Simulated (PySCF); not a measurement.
Compound: C5H6O2S2.
InChI=1S/C5H6O2S2/c1-9(6,7)5-2-3-8-4-5/h2-4H,1H3

Torsions of this conformer, `[CH3:1][S:2](=[O:3])(=[O:4])[c:5]1[cH:6][cH:7][s:8][cH:9]1`: C1–S2–C5–C6 -84°.

The closed-shell ground state was solved at several levels (PySCF, density fitting, gas phase, non-relativistic). Isolated species at its PBE0-D3(BJ)/def2-TZVP geometry (one conformer only).

| level | basis functions | HOMO (eV) | LUMO (eV) | gap (eV) | dipole (D) |
| --- | --- | --- | --- | --- | --- |
| B97-2/pcSseg-2 | 422 | -7.43 | -1.33 | 6.10 | 4.75 |
| wB97X-D/pcSseg-2 | 422 | -9.49 | 0.44 | 9.93 | 4.84 |
| KT3/pcSseg-2 | 422 | -6.60 | -2.09 | 4.51 | 4.52 |

Q: What might PBE0/pcSseg-2 (422 basis functions) give for the same quantities?

A: HOMO -7.70 eV, LUMO -1.29 eV, gap 6.41 eV, dipole 4.79 D.

Q: Over all these levels, which gives the widest orbital gap and which the narrowest?

A: wB97X-D/pcSseg-2 (range-separated hybrid) has the widest, 9.93 eV, and KT3/pcSseg-2 (GGA) the narrowest, 4.51 eV. From the narrowest to the widest the HOMO moves by -2.89 eV and the LUMO by +2.53 eV.

Q: In the pcSseg-2 basis, how does the gap go with the fixed share of exact exchange?

A: KT3 (0 %) 4.51 eV; B97-2 (21 %) 6.10 eV; PBE0 (25 %) 6.41 eV. Each rise in the share widens the gap here.

Q: How far do the dipole and the HOMO energy spread over the levels?

A: The dipole runs from 4.52 to 4.84 D (mean 4.73 D) and the HOMO from -9.49 to -6.60 eV.

Wall time of the runs with 15 atoms in the input: PBE0/pcSseg-2 NMR shielding, 2.4 min; B97-2/pcSseg-2 NMR shielding, 2.4 min; KT3/pcSseg-2 NMR shielding, 2.5 min; wB97X-D/pcSseg-2 NMR shielding, 3.2 min. They ran on 2 threads of AMD EPYC 7R43. The times give a sense of scale, and aren't a controlled comparison. The hosts were shared with other jobs, which can slow a run.
